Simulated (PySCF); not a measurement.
Isomers of C6H9NO, mass 111.068 u with the commonest isotopes. Computed with CAM-B3LYP/def2-SVPD in PySCF (dipole) on a GFN2-xTB geometry, gas phase. One conformer each, none proved a minimum here; rigid rotors.

Question: Order these by rotational constant A, largest first.
A. `[NH2:1][C:2](=[O:3])[CH:4]1[CH2:5][CH:6]=[CH:7][CH2:8]1` with H–N1–C2–O3 0° and 180°, N1–C2–C4–C5 58°, C2–C4–C5–C6 -105°, C4–C5–C6–C7 -9°, C6–C7–C8–C4 10°, C2–C4–C8–C7 105°
B. `[CH2:1]=[CH:2]/[CH:3]=[CH:4]/[NH:5][C:6]([CH3:7])=[O:8]` with C1–C2–C3–C4 180°, C3–C4–N5–C6 180°, C4–N5–C6–C7 -179°
C. `[CH2:1]=[CH:2][CH:3]([CH:4]=[CH2:5])[NH:6][CH:7]=[O:8]` with C1–C2–C3–C4 -114°, C2–C3–C4–C5 117°, C2–C3–N6–C7 -124°, C3–N6–C7–O8 0°
D. `[CH2:1]=[CH:2][CH2:3]/[CH:4]=[CH:5]/[NH:6][CH:7]=[O:8]` with C1–C2–C3–C4 -116°, C2–C3–C4–C5 -117°, C4–C5–N6–C7 179°, C5–N6–C7–O8 1°
E. `[O:1]=[CH:2][NH:3][CH:4]1[CH2:5][CH:6]=[CH:7][CH2:8]1` with O1–C2–N3–C4 0°, C2–N3–C4–C5 122°, N3–C4–C5–C6 102°, C4–C5–C6–C7 11°, C6–C7–C8–C4 -12°, N3–C4–C8–C7 -102°
F. `c1(N(C)C)occc1`

Answer: D (8764 MHz), B (8292 MHz), E (5329 MHz), F (4631 MHz), A (4043 MHz), C (2300 MHz).

Question: Order these by rotational constant B, largest first.
A. `[NH2:1][C:2](=[O:3])[CH:4]1[CH2:5][CH:6]=[CH:7][CH2:8]1` with H–N1–C2–O3 0° and 180°, N1–C2–C4–C5 58°, C2–C4–C5–C6 -105°, C4–C5–C6–C7 -9°, C6–C7–C8–C4 10°, C2–C4–C8–C7 105°
B. `CN(C)c1ccco1`
C. `[CH2:1]=[CH:2][CH2:3]/[CH:4]=[CH:5]/[NH:6][CH:7]=[O:8]` with C1–C2–C3–C4 -116°, C2–C3–C4–C5 -117°, C4–C5–N6–C7 179°, C5–N6–C7–O8 1°
D. `[O:1]=[CH:2][NH:3][CH:4]1[CH2:5][CH:6]=[CH:7][CH2:8]1` with O1–C2–N3–C4 0°, C2–N3–C4–C5 122°, N3–C4–C5–C6 102°, C4–C5–C6–C7 11°, C6–C7–C8–C4 -12°, N3–C4–C8–C7 -102°
E. `[CH2:1]=[CH:2]/[CH:3]=[CH:4]/[NH:5][C:6]([CH3:7])=[O:8]` with C1–C2–C3–C4 180°, C3–C4–N5–C6 180°, C4–N5–C6–C7 -179°

Answer: B (1660 MHz), A (1568 MHz), D (1255 MHz), E (754.2 MHz), C (675.0 MHz).

Question: Order these by out-of-plane moment Σ m c² = (Ia + Ib − Ic)/2, largest first.
A. `[CH2:1]=[CH:2][CH2:3]/[CH:4]=[CH:5]/[NH:6][CH:7]=[O:8]` with C1–C2–C3–C4 -116°, C2–C3–C4–C5 -117°, C4–C5–N6–C7 179°, C5–N6–C7–O8 1°
B. `[CH2:1]=[CH:2]/[CH:3]=[CH:4]/[NH:5][C:6]([CH3:7])=[O:8]` with C1–C2–C3–C4 180°, C3–C4–N5–C6 180°, C4–N5–C6–C7 -179°
C. `[O:1]=[CH:2][NH:3][CH:4]1[CH2:5][CH:6]=[CH:7][CH2:8]1` with O1–C2–N3–C4 0°, C2–N3–C4–C5 122°, N3–C4–C5–C6 102°, C4–C5–C6–C7 11°, C6–C7–C8–C4 -12°, N3–C4–C8–C7 -102°
D. `CN(C)c1ccco1`
E. `[NH2:1][C:2](=[O:3])[CH:4]1[CH2:5][CH:6]=[CH:7][CH2:8]1` with H–N1–C2–O3 0° and 180°, N1–C2–C4–C5 58°, C2–C4–C5–C6 -105°, C4–C5–C6–C7 -9°, C6–C7–C8–C4 10°, C2–C4–C8–C7 105°
F. `[CH2:1]=[CH:2][CH:3]([CH:4]=[CH2:5])[NH:6][CH:7]=[O:8]` with C1–C2–C3–C4 -114°, C2–C3–C4–C5 117°, C2–C3–N6–C7 -124°, C3–N6–C7–O8 0°

Answer: E (61.17 u·Å²), F (48.80 u·Å²), C (31.42 u·Å²), A (19.12 u·Å²), D (4.62 u·Å²), B (1.58 u·Å²).

```tsv
SMILES	point group	Ia (u·Å²)	Ib (u·Å²)	Ic (u·Å²)	κ	μa (D)	μb (D)	μc (D)
CN(C)c1ccco1	C1	109.14	304.37	404.28	-0.76	1.32	0.39	0.42
NC(=O)C1CC=CC1	Cs	125.01	322.35	325.02	-0.99	3.63	0.05	1.94
C=C/C=C/NC(C)=O	Cs	60.94	670.06	727.84	-0.98	0.10	3.62	0.01
C=CC(C=C)NC=O	near Cs	219.77	317.23	439.41	-0.23	2.24	0.10	3.18
C=CC/C=C/NC=O	C1	57.66	748.72	768.15	-1.00	1.72	3.17	0.16
O=CNC1CC=CC1	Cs	94.84	402.80	434.80	-0.96	3.27	0.02	2.29
CN(C)c1ccoc1	C1	108.13	321.41	419.87	-0.79	1.61	0.66	0.35
```

Time and hardware: 7 timed runs behind this (TDDFT CAM-B3LYP/def2-SVPD; inputs of 17 atoms) needed 46 s to 1.7 min of wall time each (median 58 s), on one thread of various Arm Neoverse and Intel Xeon processors (where recorded). Some hosts were shared with other jobs, which can slow a run.
